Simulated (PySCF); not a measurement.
C2H5S, doublet, at a GFN2-xTB geometry.

PySCF was given this input:
```python
from pyscf import gto, scf, dft

mol = gto.Mole()
mol.atom = '''
    C     1.591205   -0.309065   -0.074235
    C     0.141277   -0.746968   -0.194138
    S    -1.004971    0.599201    0.152190
    H     1.798620    0.048213    0.931932
    H     2.249033   -1.148568   -0.290440
    H     1.805409    0.493498   -0.776411
    H    -0.087622   -1.545847    0.513545
    H    -0.080798   -1.098314   -1.203423
'''
mol.basis = 'pcseg-1'
mol.charge = 0
mol.spin = 1
mol.verbose = 4
mol.build()

mf = dft.UKS(mol)
mf.xc = 'tpss'
mf.kernel()
mf.analyze()
```

What is the computed HOMO energy (TPSS/pcseg-1 run with PySCF)?

-5.47 eV

Estimate the number of basis functions that TPSS/pcseg-1 returns for this input.

71

What is the computed nuclear repulsion energy (TPSS/pcseg-1)?

98.6246 Eh

The HOMO is the highest occupied level of either spin, here a beta one. Its energy belongs to the state on which the SCF converged, which isn't shown to be the lowest.
